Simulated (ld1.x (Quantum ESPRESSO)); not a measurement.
**californium, TM: configuration errors across variants**

| Quantity | Value |
| --- | --- |
| Element | californium (Cf) |
| Generator | ld1.x (Quantum ESPRESSO) 7.5 |
| Type | norm-conserving Troullier–Martins (Kleinman–Bylander form) |
| Functional | PBEsol |
| Relativity | scalar-relativistic |
| Frozen core | [Xe] 4f14 5d10 |
| Valence charge | 20 |
| Reference configuration | 5f10 6s2 6p6 6d0 7s1.75 7p0.25 |
| Partial waves | 6p (bound): rc 1.80 bohr; 6d (bound, empty): rc 2.50 bohr; 5f (bound): rc 1.10 bohr; 6s (bound): rc 1.60 bohr |
| Local potential | the s channel |
| Core correction | none |

Occupied shells without a wave of their own: 7p, 7s. They enter only through the test configuration that unscreens the potential.

All-electron excitation energies from the reference (eV): (1) 5f10 6s2 6p6 6d0 7s2 7p0 -0.798; (2) 5f10 6s2 6p6 6d0 7s1 7p0 5.818; (3) 5f10 6s2 6p6 6d0 7s0 7p0 18.059; (4) 5f9 6s2 6p6 6d1 7s1 7p0 11.553; (5) 5f10 6s2 6p6 6d0.5 7s1.5 7p0 0.813; (6) 5f10 6s2 6p6 6d0 7s0 7p2 6.051; (7) 5f11 6s2 6p6 6d0 7s0 7p0 6.083.

For the base: The 7p, 7s levels have no wave, so the channel is fitted at the deeper level alone: the likely source of the large errors.

Tests that are not counted but printed errors over 1 eV. “wave 6s (bound): rc 1.60 bohr becomes 6s (bound): rc 1.90 bohr”: 5f10 6s2 6p6 6d0 7s0 7p2 (an occupied level unbound or not found, printed error -11.2 eV).

4 further variants failed, have other tests or too few solved ones, and are left out.

The file “wave 6s (bound): rc 1.60 bohr becomes 6s (bound): rc 1.90 bohr” misses its own reference levels by 1.1 eV.

Errors AE − PS in meV (a dash: test not solved or not reliable):

```tsv
change	(1)	(2)	(3)	(4)	(5)	(6)	(7)	bound ghosts
base	+37	-165	-503	-188	-42	-311	-316	none
wave 6s (bound): rc 1.60 bohr becomes 6s (bound): rc 1.36 bohr	+13	-64	-191	-76	-17	-102	-161	none
wave 6s (bound): rc 1.60 bohr becomes 6s (bound): rc 1.58 bohr	+37	-165	-503	-188	-42	-311	-316	none
wave 6s (bound): rc 1.60 bohr becomes 6s (bound): rc 1.68 bohr	+59	-254	-773	-288	-63	-495	-454	none
wave 6s (bound): rc 1.60 bohr becomes 6s (bound): rc 1.90 bohr	+510	-380	-1858	-485	+159	–	-862	not determined
```

**Question.** Give the same row for: wave 6s (bound): rc 1.60 bohr becomes 6s (bound): rc 1.20 bohr.

**Answer.** +16, -76, -228, -89, -20, -127, -179; bound ghosts: none.

Run times: 6 timed runs behind this took 3.6 to 6.6 s of wall time each (median 4.2 s), on one thread (processor not recorded).
